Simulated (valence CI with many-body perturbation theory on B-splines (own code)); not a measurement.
Values are calculated unless marked as measured or tabulated.
# Ladder of approximations for At⁵⁴⁺

Method: valence CI with perturbative core correlation (CI+MBPT): three valence electrons over a frozen Dirac-Fock core [Ar] 3d10, a basis of 11 s, 11 p, 9 d, 7 f, 5 g, 2 h, 1 i functions for each j, with the one-electron correlation potential Σ1, the two-electron term Σ2, the three-electron term Σ3, Breit, model QED; selected CI, second order for the rest (own B-spline code, finite nucleus).

The last digits are not significant, and no measured levels were compared; by estimate large intervals hold to a few tenths of a per cent, small ones and those within an open d or f shell to about a per cent.

Each rung adds one term. CI alone is the Dirac-Coulomb CI over the frozen core; QED comes last and gives the full result, which names the levels. Energies are above (4s^2 4p1/2) J=1/2 on the same rung, in × 10³ cm⁻¹.

Levels are named by their leading jj configuration (3d3/2^4 stands for four electrons in 3d with j = 3/2), which in mixed levels can hold well under half, so a name can repeat and another be missing. Letters in brackets count levels of one name in rising energy.

| Level | CI alone | + Σ1 | + Σ2 | + Σ3 | + Breit | Full |
| --- | --- | --- | --- | --- | --- | --- |
| (4s 4p1/2^2) J=1/2 | 1025.4 | 1024.1 | 1024.2 | 1024.2 | 1039.2 | 1021.2 |
| (4s^2 4p3/2) J=3/2 | 1674.6 | 1677.7 | 1679.0 | 1679.1 | 1660.8 | 1662.1 |
| (4s 4p1/2 4p3/2) J=3/2 [a] | 2558.6 | 2560.3 | 2565.9 | 2566.1 | 2562.7 | 2546.1 |
| (4s 4p1/2 4p3/2) J=5/2 | 2647.3 | 2649.2 | 2652.3 | 2652.4 | 2647.8 | 2631.3 |
| (4s 4p1/2 4p3/2) J=3/2 [b] | 2767.6 | 2769.3 | 2768.1 | 2768.1 | 2763.7 | 2747.5 |
| (4s 4p1/2 4p3/2) J=1/2 | 2789.6 | 2791.4 | 2786.6 | 2786.6 | 2783.4 | 2766.7 |
| (4s^2 4d3/2) J=3/2 | 3318.1 | 3318.8 | 3312.6 | 3312.6 | 3291.0 | 3287.6 |
| (4s^2 4d5/2) J=5/2 | 3650.8 | 3652.7 | 3648.6 | 3648.7 | 3619.9 | 3617.7 |
| (4p1/2^2 4p3/2) J=3/2 | 3789.7 | 3790.2 | 3787.5 | 3787.7 | 3797.9 | 3764.1 |
| (4s 4p1/2 4d3/2) J=3/2 [a] | 4116.9 | 4116.2 | 4120.1 | 4120.3 | 4113.2 | 4092.4 |
| (4s 4p1/2 4d3/2) J=5/2 | 4197.8 | 4197.0 | 4199.0 | 4199.2 | 4190.9 | 4170.2 |
| (4s 4p3/2^2) J=5/2 | 4293.3 | 4298.1 | 4302.0 | 4302.1 | 4280.0 | 4264.8 |
| (4s 4p1/2 4d3/2) J=1/2 | 4331.7 | 4331.0 | 4325.6 | 4325.7 | 4318.6 | 4297.9 |
| (4s 4p1/2 4d3/2) J=3/2 [b] | 4350.9 | 4350.2 | 4344.9 | 4345.0 | 4337.6 | 4316.8 |
| (4s 4p3/2^2) J=1/2 | 4458.0 | 4462.9 | 4462.9 | 4462.9 | 4441.7 | 4426.4 |
| (4s 4p3/2^2) J=3/2 | 4495.3 | 4500.2 | 4495.8 | 4495.8 | 4474.0 | 4458.7 |
| (4s 4p1/2 4d5/2) J=5/2 [a] | 4553.7 | 4554.1 | 4553.8 | 4554.0 | 4539.9 | 4520.1 |
| (4s 4p1/2 4d5/2) J=7/2 | 4616.1 | 4616.6 | 4615.1 | 4615.3 | 4599.7 | 4580.1 |
| (4s 4p1/2 4d5/2) J=5/2 [b] | 4675.3 | 4675.8 | 4673.2 | 4673.2 | 4658.8 | 4638.9 |
| (4s 4p1/2 4d5/2) J=3/2 | 4693.0 | 4693.5 | 4688.8 | 4688.9 | 4675.9 | 4655.4 |
| (4p1/2^2 4d3/2) J=3/2 | 5311.3 | 5309.2 | 5307.1 | 5307.2 | 5315.0 | 5276.4 |
| (4s^2 4f5/2) J=5/2 | 5327.5 | 5329.0 | 5325.6 | 5325.5 | 5292.7 | 5289.6 |
| (4p1/2 4p3/2^2) J=3/2 | 5434.4 | 5437.9 | 5434.4 | 5434.5 | 5427.2 | 5394.3 |
| (4s^2 4f7/2) J=7/2 | 5440.2 | 5442.6 | 5438.6 | 5438.4 | 5401.3 | 5398.6 |
| (4p1/2 4p3/2^2) J=5/2 | 5443.7 | 5447.2 | 5446.8 | 5446.9 | 5437.6 | 5405.5 |
| (4p1/2 4p3/2^2) J=1/2 | 5517.9 | 5521.5 | 5519.6 | 5519.6 | 5512.0 | 5479.4 |
| (4p1/2^2 4d5/2) J=5/2 | 5729.1 | 5728.3 | 5723.0 | 5723.2 | 5723.2 | 5685.9 |
| (4s 4p3/2 4d3/2) J=3/2 [a] | 5880.0 | 5882.3 | 5882.4 | 5882.6 | 5856.9 | 5837.6 |
| (4s 4p3/2 4d3/2) J=1/2 [a] | 5880.0 | 5882.3 | 5883.0 | 5883.1 | 5858.0 | 5838.7 |
| (4s 4p3/2 4d3/2) J=5/2 [a] | 5883.1 | 5885.5 | 5885.3 | 5885.4 | 5859.5 | 5839.9 |
| (4s 4p3/2 4d3/2) J=7/2 | 5922.9 | 5925.3 | 5925.8 | 5925.9 | 5898.5 | 5879.4 |

How does the ionisation energy move along the ladder, and which term matters most?

CI alone 3392.4, + Σ1 3394.5, + Σ2 3394.5, + Σ3 3394.5, + Breit 3389.4, + QED 3389.3 eV. The largest step is Breit, -5.0 eV. NIST lists 3388 ± 5 eV (theoretical).

The calculation behind this needed 1.8 min on one thread of Intel Xeon Platinum 8488C (Sapphire Rapids). The host was shared, so the time is rough.
